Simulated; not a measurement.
`NC#CC[SiH3]` + H₂O → `NC#CCO` + SiH₄ at 500 K and 1 bar (formal hydrolysis of a C–Si bond).

Calculated with an electronic-structure code (gas phase, PBE0-D4/def2-TZVP geometries, no zero-point term in ΔE). CBS: MP2 limit from def2 TZ/QZ plus the TZ coupled-cluster correction, frozen cores. This one scheme is used for every species. One conformer a species, not always the lowest.

```tsv
species	CCSD(T)/CBS energy (Eh)	H − E (kJ/mol)	S (J/(mol·K))
`NC#CC[SiH3]`	-462.07392	282.9	421.8
H₂O	-76.37941	73.2	206.3
`NC#CCO`	-246.95579	249.0	379.1
SiH₄	-291.46306	102.4	230.9
```

H − E and S are ideal-gas, rigid-rotor, harmonic terms from PBE0-D4/def2-TZVP, for one conformer and one mirror image of each species. 1 Eh = 2625.50 kJ/mol, R = 8.31446 J/(mol·K).

Q: By hand: ΔE, ΔH, ΔS and ΔG.

A: ΔE = (-246.95579) + (-291.46306) − (-462.07392) − (-76.37941) = 0.03448 Eh = 90.5 kJ/mol. Δ(H − E) = 249.0 + 102.4 − 282.9 − 73.2 = -4.7, so ΔH = 85.8 kJ/mol. ΔS = 379.1 + 230.9 − 421.8 − 206.3 = -18.1 J/(mol·K). ΔG = 85.8 − 500 × (-18.1)/1000 = 94.8 kJ/mol.

Q: By hand: the equilibrium constant, and the temperature at which ΔG would vanish if ΔH and ΔS stayed fixed.

A: log₁₀ K = −ΔG/(RT ln 10) = -9.9. ΔH and −TΔS have one sign here, so there is no such temperature.

ΔH outweighs TΔS. A doubt of 5 kJ/mol in ΔE shifts log₁₀ K by 0.5 here. Other conformers and mirror images would add mixing entropy, several J/(mol·K) or more a flexible species. These are equilibria of isolated gas molecules and say nothing of rates. Largest T1 diagnostic: 0.012 (customary marks: 0.02 for closed shells, 0.045 for open ones).

Wall-clock times of runs on species here (3 to 12 atoms): PBE0-D4/def2-TZVP relaxation (4 runs), 0.8 to 44 s each; PBE0-D4/def2-TZVP vibrational analysis (4 runs), 0.8 s to 2.7 min each. They ran on 2 to 4 threads of AMD EPYC 7B13 or Arm Neoverse V1 (where recorded). Some hosts were shared with other jobs. The program was a development build.
